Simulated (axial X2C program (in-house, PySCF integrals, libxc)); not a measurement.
# Levels of LvH by electron attachment to LvH⁺ (EOM-EA-CCSD)

Computed with an axial X2C code built on PySCF integrals: two-component X2C with atomic mean-field Coulomb and Gaunt terms, Gaussian nuclei, basis Lv dyall-acv3z, H dyall-av3z with contracted cores.

R = 2.016 Å (near the PBE0 minimum at charge 0 of the determinant lowest at the starting distance; the state shown can have its own minimum elsewhere).

Levels of LvH obtained by attaching an electron to LvH⁺:

```csv
Ω,binding energy (eV),above lowest (cm⁻¹),attached spinor,one-particle weight
3/2,6.750,0,"89% Lv pπ, 7% H pπ",0.97
1/2,4.680,16697,"27% Lv sσ, 25% Lv pσ, 20% H sσ",0.97
1/2,3.026,30042,"31% Lv sσ, 21% Lv dσ, 20% H sσ",0.97
1/2,2.348,35507,"48% Lv pπ, 28% Lv pσ, 14% Lv dσ",0.99
1/2,1.933,38855,"58% Lv pσ, 35% Lv pπ",0.98
3/2,1.875,39325,97% Lv pπ,0.99
3/2,1.517,42208,98% Lv dδ,0.99
1/2,1.489,42434,"89% Lv dπ, 8% H pπ",0.96
```

This point took 23 s on 1 thread of Intel(R) Xeon(R) Processor @ 2.30GHz (shared host).

Reference electrons by ω block (each with its −ω partner): 1/2: 31, 3/2: 17, 5/2: 8, 7/2: 2. 16 electrons of LvH⁺ correlated (inner shells frozen), 92 natural virtual spinors (a truncated set); levels can be off by some tenths of an eV. Roots sought by Ω: (1/2: 5, 3/2: 4, 5/2: 2, 7/2: 1); rows need 60 % one-particle weight and stop where some Ω has no more roots. Missing are any skipped roots, higher Ω and states of a further excitation; these come out far too high here and may in truth be low or lowest. T1 of the reference 0.013 (Lee–Taylor). The reference was not checked to be the lowest state of its species. Number of frozen shells: Lv 6 s, 5 p, 3 d, 2 f; H none.
